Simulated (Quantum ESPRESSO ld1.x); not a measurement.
Species: the mendelevium ion Md79+. Configuration: [Ar] 3d4.

Calculated with ld1.x of Quantum ESPRESSO 7.5: Dirac Kohn-Sham, relativistic LDA (MacDonald-Vosko exchange, VWN5 correlation), spin-unpolarised, spherical densities, point nucleus; open shells fill j = l - 1/2 first.

Energy parts (hartree):
| part | energy |
|---|---|
| total | -28351.46 |
| kinetic | 38724.36 |
| electron-nucleus | -69845.94 |
| Hartree | 2980.24 |
| exchange-correlation | -210.12 |

Orbitals (lengths in bohr, moments of r in powers of bohr; r(max) is where P^2 peaks; r(90%) holds 90 % of the orbital's charge):
orbital  occ.  eigenvalue (hartree)    r(max)       <r^4>      <r>  r(90%)
1s1/2       2            -5575.6523  0.006787   1.183e-07  0.01183  0.0222
2s1/2       2            -1273.4732   0.04186  0.00001489  0.04856  0.0774
2p1/2       2            -1240.6889   0.02901   8.260e-06  0.03879  0.0665
2p3/2       4            -1015.5983   0.03908  0.00001826  0.05009  0.0814
3s1/2       2             -486.0275    0.1164   0.0004542   0.1227   0.181
3p1/2       2             -473.1059    0.1068   0.0003706   0.1141   0.173
3p3/2       4             -414.3370    0.1251   0.0006282   0.1320   0.197
3d3/2       4             -397.7907   0.09432   0.0003620   0.1122   0.173
3d5/2       0             -385.9790   0.09899   0.0004181   0.1173   0.179

The highest occupied level is 3d3/2 at -10824.4 eV. Summed over all electrons, <r^2> = 0.2272 bohr^2, which gives a Langevin (diamagnetic) susceptibility term of -0.18 x 10^-6 cm^3/mol. For comparison, the ionisation energy in NIST's Atomic Spectra Database is 10930 eV (theoretical). In exact Kohn-Sham theory the highest level is minus the ionisation energy, but local and semilocal functionals leave it too shallow, through self-interaction and a potential that decays too fast; potentials with the right tail come closer. The density falls to 0.001 e/bohr^3 at r = 0.44 bohr.

Run on one thread of a shared host, so times are rough (Intel(R) Xeon(R) Processor @ 2.60GHz): 0.65 s of CPU time, 0.69 s wall, 24 iterations on 2153 mesh points.

Beside tabulated values, note that spin-unpolarised runs miss the spin-polarisation part of the exchange energy of open shells.
